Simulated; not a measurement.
Fractional charge and spin in the 6p shell of francium: the spin-up occupation runs from 2 to 3 and the spin-down occupation from 2 to 3; the fullest corner is Fr, [Hg] 7s(up 0.5, down 0.5) 6p(up 3, down 3). Calculated with a radial shooting solver on a logarithmic mesh with Libxc functionals: scalar-relativistic Kohn-Sham, PBE, spin-polarised, spherical densities, finite nucleus; Fermi nuclear charge, rms radius of each element as measured or else 0.836 A^(1/3) + 0.57 fm. Energy (eV) minus the two flat planes that join the four corners (they meet along the diagonal where the two added fractions sum to one electron); zero is where a piecewise linear energy would lie.

down \ up,2,2.5,3
2,0.000,-1.120,0.000
2.5,-1.120,0.173,-1.001
3,0.000,-1.001,0.000

Corners above the fullest one (they belong to Fr+ and the next ion): (up 3, down 2) 16.110 eV, (up 2, down 3) 16.110 eV, (up 2, down 2) 41.423 eV. With half an added electron in each spin the energy lies 0.173 eV from the planes, and with half an added electron in spin up alone -1.120 eV. The planes are only a guide here: the flat-plane condition holds for ground states with one frontier orbital, while this shell lies below other occupied shells, so the corners above the fullest one are inner-hole states and not the ground states of those ions.

Cost: 6 timed runs behind this took 0.41 to 0.44 s of wall time each (median 0.42 s), on one thread (processor not recorded).
